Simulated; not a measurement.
Tc4+, configuration [Kr] 4d3.

All-electron calculation, Dirac Kohn-Sham, BP86, spin-unpolarised, spherical densities, finite nucleus; open shells fill j = l - 1/2 first; Fermi nuclear charge, rms radius 4.4112 fm. Program: a radial shooting solver on a logarithmic mesh with Libxc functionals.

Energy parts (Ry):
total: -8567.35841
kinetic: 8899.70454
electron-nucleus: -20566.89566
Hartree: 3355.79056
exchange-correlation: -255.95785

Orbitals (lengths in bohr, moments of r in powers of bohr):
| orbital | occ. | eigenvalue (Ry) | <1/r> |
|---|---|---|---|
| 1s1/2 | 2 | -1536.821 | 44.71 |
| 2s1/2 | 2 | -222.2238 | 10.20 |
| 2p1/2 | 2 | -205.1954 | 10.18 |
| 2p3/2 | 4 | -196.5001 | 9.669 |
| 3s1/2 | 2 | -41.57734 | 3.508 |
| 3p1/2 | 2 | -35.03451 | 3.409 |
| 3p3/2 | 4 | -33.57942 | 3.286 |
| 3d3/2 | 4 | -22.00756 | 3.103 |
| 3d5/2 | 6 | -21.72770 | 3.071 |
| 4s1/2 | 2 | -8.75359 | 1.315 |
| 4p1/2 | 2 | -6.80686 | 1.204 |
| 4p3/2 | 4 | -6.57831 | 1.169 |
| 4d3/2 | 3 | -3.62555 | 0.9167 |
| 4d5/2 | 0 | -3.59697 | 0.9094 |

The highest occupied level is 4d3/2 at -49.328 eV. The density falls to 0.001 e/bohr^3 at r = 3.02 bohr.

Time and hardware: the calculation behind this took 0.12 s on one thread (processor not recorded).
